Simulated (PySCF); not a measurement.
**ThO2(H2O)5: from a saddle point downhill**

PySCF 2.14.0, RKS BP86, Th Stuttgart RSC 1997 with ECP60, O def2-SVP, H def2-SVP; non-relativistic Hamiltonian with scalar-relativistic core potentials where named; density fitting; no spin-orbit coupling. Relaxed within the symmetry of its start, the geometry (D5h) is

```xyz
18

Th    0.0000    0.0000    0.0000
O     0.0000    0.0000    1.9955
O     0.0000    0.0000   -1.9955
O     2.6797    0.0000    0.0000
H     3.2526    0.0000    0.7873
H     3.2526    0.0000   -0.7873
O     0.8280    2.5485    0.0000
H     1.0051    3.0934    0.7873
H     1.0051    3.0934   -0.7873
O    -2.1679    1.5750    0.0000
H    -2.6314    1.9118    0.7873
H    -2.6314    1.9118   -0.7873
O    -2.1679   -1.5751    0.0000
H    -2.6314   -1.9118    0.7873
H    -2.6314   -1.9118   -0.7873
O     0.8281   -2.5485    0.0000
H     1.0051   -3.0934    0.7873
H     1.0051   -3.0934   -0.7873
```

and its lowest harmonic modes are -367, -305, -305, -215, -215, -112 cm⁻¹ (negative: unstable). It was moved along the lowest mode and relaxed again, within the group C5h that the move left.

(1) Where does it end, and how much lower?

(2) How do the contacts change?

(3) Is the end a minimum?

State: singlet.

Answers

(1) In C5h, 0.402 eV lower, after 11 steps:
```xyz
18

Th    0.0000    0.0000    0.0000
O     0.0000    0.0000    1.9904
O     0.0000    0.0000   -1.9904
O     2.7128   -0.2177    0.0000
H     2.9939    0.3045    0.7776
H     2.9939    0.3045   -0.7776
O     1.0454    2.5128    0.0000
H     0.6355    2.9415    0.7776
H     0.6355    2.9415   -0.7776
O    -2.0667    1.7707    0.0000
H    -2.6011    1.5134    0.7776
H    -2.6011    1.5134   -0.7776
O    -2.3227   -1.4184    0.0000
H    -2.2431   -2.0061    0.7776
H    -2.2431   -2.0061   -0.7776
O     0.6312   -2.6473    0.0000
H     1.2148   -2.7533    0.7776
H     1.2148   -2.7533   -0.7776
```

(2) 
```
      contact  saddle (Å)  end (Å)
   Th1–O2 (O)       1.995    1.990
   Th1–O3 (O)       1.995    1.990
 Th1–O4 (H2O)       2.680    2.722
 Th1–O7 (H2O)       2.680    2.722
Th1–O10 (H2O)       2.680    2.722
Th1–O13 (H2O)       2.680    2.722
Th1–O16 (H2O)       2.680    2.722
```


(3) No, 7 of the modes stay unstable (below −25 cm⁻¹); lowest modes -124, -124, -75, -75, -65, -65 cm⁻¹.

Timing: 4 timed runs behind this (inputs of 18 atoms) took 2.7 to 4.8 min of wall time each, on 4 threads of Arm Neoverse V1. The hosts were shared with other jobs, which can slow a run.
